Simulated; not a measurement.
Ra III, configuration [Rn].

All-electron calculation, scalar-relativistic Kohn-Sham, PBE, spin-polarised, spherical densities, point nucleus; hard spherical wall at 1.5 bohr. Program: a radial shooting solver on a logarithmic mesh with Libxc functionals.

Energy parts (hartree):
total: -24899.2521
kinetic: 29175.5850
electron-nucleus: -63447.1737
Hartree: 9819.5294
exchange-correlation: -447.1928

Orbitals (lengths in bohr, moments of r in powers of bohr; r(max) is where P^2 peaks):
orbital  occ.  eigenvalue (hartree)    r(max)
1s          2             -3824.124  0.008771
2s          2             -697.6831   0.05162
2p          6             -586.5126   0.04365
3s          2             -168.7854    0.1459
3p          6             -137.5875    0.1477
3d         10             -108.6891    0.1206
4s          2             -37.48695    0.3265
4p          6             -27.34793    0.3475
4d         10             -16.52773    0.3522
4f         14              -4.82519    0.3118
5s          2              -4.78444    0.7063
5p          6              -1.82790    0.7879
5d         10               1.72793    0.8849
5f          0               5.74980    0.9806
6s          2               6.67203     1.139
6p          6               9.37318     1.171
6d          0              12.83214     1.198
7s          0              23.52367     1.281

The highest occupied level is 6p at 255.06 eV. The configuration is held as typed, so some empty levels lie below it. The pressure on the wall is 239000 GPa. The density falls to 0.001 e/bohr^3 at r = 1.49 bohr.

The calculation behind this took 0.33 s of wall time on one thread (processor not recorded).
